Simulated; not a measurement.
Ideal-gas functions of CH$_{4}$SSeSi, SMILES `C1S[SiH2][Se]1` at 500 K and 1 bar, from a frequency run at PBE0-D4/def2-TZVP.

Molar mass 155.16 g/mol, point group Cs (symmetry number 1), electronic degeneracy 1, moments of inertia 100.449, 236.079, 327.51 u Å². Harmonic wavenumbers (cm⁻¹, unscaled): 81, 279, 416, 528, 533, 571, 632, 735, 783, 823, 988, 1068, 1185, 1455, 2216, 2217, 3104, 3174.

Use S(trans) = R[1.5 ln M + 2.5 ln T − 1.1517]; rotational temperatures θ = 24.2544 K / I; S(rot) = R[ln(√π/σ · √(T³/θAθBθC)) + 1.5]; for each mode x = 1.438777 ν̃/T, S = R[x/(eˣ − 1) − ln(1 − e⁻ˣ)] and H = RT x/(eˣ − 1); 1 cm⁻¹ = 0.0119627 kJ/mol; R = 8.31446 J/(mol·K).

By hand: the entropy, in J/(mol·K).

Translation 182.5. Rotation: θ = 0.2415, 0.1027, 0.0741 K, giving 120.9. Vibration, mode by mode: 20.44, 10.36, 7.30, 5.59, 5.53, 5.06, 4.40, 3.48, 3.12, 2.85, 1.96, 1.63, 1.25, 0.66, 0.10, 0.10, 0.01, 0.01, in all 73.9. Electronic 0.0. Sum 377.3 J/(mol·K).

By hand: H − E and G − E in kJ/mol, counted from the electronic energy.

Zero-point energy ½ × 20788 × 0.0119627 = 124.3; thermal vibration 20.7; translation, rotation and pV give 4 RT = 16.6. H − E = 161.6 kJ/mol, and G − E = 161.6 − 500 × 377.3/1000 = -27.1 kJ/mol.

Vibration gives 20 % of the entropy, 20.4 J/(mol·K) of it from the mode under 150 cm⁻¹: soft modes count most, and the harmonic formula is weakest for them.

Wall-clock times of runs on this molecule (8 atoms): PBE0-D4/def2-TZVP relaxation, 23 s; PBE0-D4/def2-TZVP vibrational analysis, 93 s. They ran on 4 threads of Arm Neoverse V2 (where recorded). Some hosts were shared, and the program was a development build.
